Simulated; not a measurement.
The dysprosium ion Dy2+, 64 electrons, occupied as [Kr] 4d10 4f10 5s1.5 5p6 6s0.5 (fractional occupations, a model configuration).

All-electron calculation, scalar-relativistic Kohn-Sham, XLYP, spin-polarised, spherical densities, point nucleus; open shells are filled with parallel spins first (spin-orbit coupling, left out, can overturn this in heavy ions). Program: a radial shooting solver on a logarithmic mesh with Libxc functionals.

Energy parts (eV):
| part | energy |
|---|---|
| total | -330821.34 |
| kinetic | 356963.28 |
| electron-nucleus | -808509.77 |
| Hartree | 127917.27 |
| exchange-correlation | -7192.13 |

Orbitals (lengths in bohr, moments of r in powers of bohr; r(max) is where P^2 peaks):
orbital  occ.  eigenvalue (eV)   r(max)   <1/r>
1s up       1        -53690.19  0.01337   74.59
1s down     1        -53690.13  0.01337   74.59
2s up       1        -8954.710  0.07602   17.33
2s down     1        -8954.637  0.07602   17.33
2p up       3        -7946.951  0.06168   16.10
2p down     3        -7946.887  0.06168   16.10
3s up       1        -2006.599   0.2154   6.375
3s down     1        -2005.009   0.2154   6.379
3p up       3        -1697.316   0.2117   5.975
3p down     3        -1695.730   0.2116   5.978
3d up       5        -1299.624   0.1729   5.667
3d down     5        -1298.401   0.1729   5.671
4s up       1        -411.7450   0.4940   2.689
4s down     1        -408.1659   0.4939   2.688
4p up       3        -309.9723   0.5160   2.465
4p down     3        -306.4323   0.5159   2.464
4d up       5        -171.4652   0.5346   2.172
4d down     5        -167.9599   0.5345   2.171
5s up       1         -66.7783    1.152   1.030
5s down   0.5         -64.5859    1.159   1.019
5p up       3         -42.5977    1.310  0.8645
5p down     3         -40.8988    1.323  0.8503
4f up       7         -21.3898   0.5385   1.579
4f down     3         -18.2185   0.5400   1.551
6s up     0.5         -16.0312    2.976  0.3830
6s down     0         -15.6995    3.039  0.3783

The highest occupied level is 6s up at -16.031 eV. Summed over all electrons, <r^2> = 42.59 bohr^2, which gives a Langevin (diamagnetic) susceptibility term of -33.7 x 10^-6 cm^3/mol. Spin moment in Bohr magnetons: 5.

Time and hardware: the calculation behind this took 0.43 s of wall time on one thread (processor not recorded).
